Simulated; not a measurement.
Cost and result for the atomization energy of CH₅NOSi₂, SMILES `[SiH3]OC1=N[SiH2]1` (10 atoms, 10 bonds).

Z-matrix (Å, degrees):
```
Si
O 1 1.695
H 1 1.479 2 103.0
H 1 1.480 2 110.2 3 118.5
H 1 1.480 2 110.2 3 -118.5
C 2 1.317 1 119.1 3 -180.0
Si 6 1.772 2 160.1 1 180.0
N 6 1.279 2 130.4 1 -0.0
H 7 1.479 6 122.4 2 -81.0
H 7 1.479 6 122.4 2 81.0
```

Charge 0, multiplicity 1. The geometry is a stationary point of PBE0-D4/def2-TZVP. Program: an electronic-structure code. All runs use 4 threads of an Arm Neoverse V1 on a shared host. Times are those of one run each, without the atoms' runs, and a repeat can differ threefold. Electronic energies, without spin–orbit coupling; frozen cores. CCSD(T)/CBS adds CCSD(T) − MP2 in def2-TZVPP to the MP2 limit, and its time is that of the two runs behind it. T1 = 0.015. B3LYP takes the VWN-RPA correlation (the form of Gaussian; ORCA's B3LYP/G).

CCSD(T)/CBS is a level of theory with its own doubt, some kJ/mol a heavy atom from the limit and from the frozen cores, so smaller differences don't rank the functionals.

| level | functions | wall time |
| --- | --- | --- |
| PBE-D4/def2-TZVPP (with forces) | 247 | 3.7 s |
| PBE0-D4/def2-TZVPP | 247 | 4.2 s |
| B3LYP-D4/def2-TZVPP (with forces) | 247 | 6.5 s |
| r2SCAN-D4/def2-TZVPP (with forces) | 247 | 7 s |
| B2PLYP/def2-TZVPP | 247 | 8 s |
| ωB97X-V/def2-TZVPP | 247 | 12 s |
| ωB97M-V/def2-TZVPP (with forces) | 247 | 15 s |
| MP2/def2-QZVPP | 461 | 33 s |
| CCSD(T)/def2-TZVPP | 247 | 2.4 min |
| CCSD(T)/CBS(def2) | – | 2.9 min |

Question: What atomization energy does each give, and how far from CCSD(T)/CBS? (Estimate.)

Answer: the program gave:
```json
{"level": "PBE-D4/def2-TZVPP (with forces)", "atomization (kcal/mol)": "861.6", "difference from CCSD(T)/CBS": "17.3", "per bond": "1.7"}
{"level": "PBE0-D4/def2-TZVPP", "atomization (kcal/mol)": "840.1", "difference from CCSD(T)/CBS": "-4.2", "per bond": "-0.4"}
{"level": "B3LYP-D4/def2-TZVPP (with forces)", "atomization (kcal/mol)": "844.7", "difference from CCSD(T)/CBS": "0.4", "per bond": "0.0"}
{"level": "r2SCAN-D4/def2-TZVPP (with forces)", "atomization (kcal/mol)": "845.5", "difference from CCSD(T)/CBS": "1.2", "per bond": "0.1"}
{"level": "B2PLYP/def2-TZVPP", "atomization (kcal/mol)": "835.0", "difference from CCSD(T)/CBS": "-9.3", "per bond": "-0.9"}
{"level": "ωB97X-V/def2-TZVPP", "atomization (kcal/mol)": "851.7", "difference from CCSD(T)/CBS": "7.4", "per bond": "0.7"}
{"level": "ωB97M-V/def2-TZVPP (with forces)", "atomization (kcal/mol)": "848.7", "difference from CCSD(T)/CBS": "4.4", "per bond": "0.4"}
{"level": "MP2/def2-QZVPP", "atomization (kcal/mol)": "851.1", "difference from CCSD(T)/CBS": "6.8", "per bond": "0.7"}
{"level": "CCSD(T)/def2-TZVPP", "atomization (kcal/mol)": "816.6", "difference from CCSD(T)/CBS": "-27.7", "per bond": "-2.8"}
{"level": "CCSD(T)/CBS(def2)", "atomization (kcal/mol)": "844.3", "difference from CCSD(T)/CBS": "0.0", "per bond": "0.0"}
```

From PBE to PBE0 (25 % exact exchange), in def2-TZVPP and without D4, the atomization energy moves by −20.6 kcal/mol: exact exchange takes away binding that semilocal exchange gives to molecules. The D4 term adds +8.8 kcal/mol with B3LYP and +4.6 kcal/mol with PBE0; it sums over pairs of atoms, weighted by their polarisabilities, and B3LYP, whose exchange is more repulsive, gets the larger term. In def2-TZVPP, CCSD(T) changes the Hartree–Fock value by +238.7 kcal/mol (the triples alone add +16.7 kcal/mol) and MP2 changes it by +256.4 kcal/mol; breaking electron pairs costs correlation energy, which Hartree–Fock lacks.
